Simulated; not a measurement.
The program was given this input:
Input:
```yaml
crystal:
  periodic: [false, false, false]
  atoms:
    - {symbol: C, position_ang: [-1.15412904, -0.13368505, -0.00475851]}
    - {symbol: O, position_ang: [-0.72670803, -1.11946687, 0.60148897]}
    - {symbol: O, position_ang: [0.00963198, 0.80173294, -0.46742437]}
    - {symbol: C, position_ang: [1.28691312, 0.41218812, -0.14832584]}
    - {symbol: H, position_ang: [1.79443639, 1.15884469, 0.49102832]}
    - {symbol: H, position_ang: [1.24026991, -0.54555805, 0.40753573]}
    - {symbol: H, position_ang: [1.90519756, 0.25756633, -1.05257476]}
basis:
  gaussian:
    orbitals: STO-3G
total_charge: -1
magnetization: {spin_polarized: false}
correlation: {method: ccsd_t}
```

Task: What does this run give for the coupled-cluster correlation energy (without the perturbative part), T1 diagnostic, number of basis functions, MP2 correlation energy, total energy?

Result: 
The coupled-cluster correlation energy (without the perturbative part) is -0.2294 Eh, the T1 diagnostic is 0.017 and the number of basis functions comes out as 23. The MP2 correlation energy comes out as -0.1948 Eh and the total energy comes out as -224.2548 Eh.

A gas-phase anion may not be bound at this level; its values then depend on the basis.
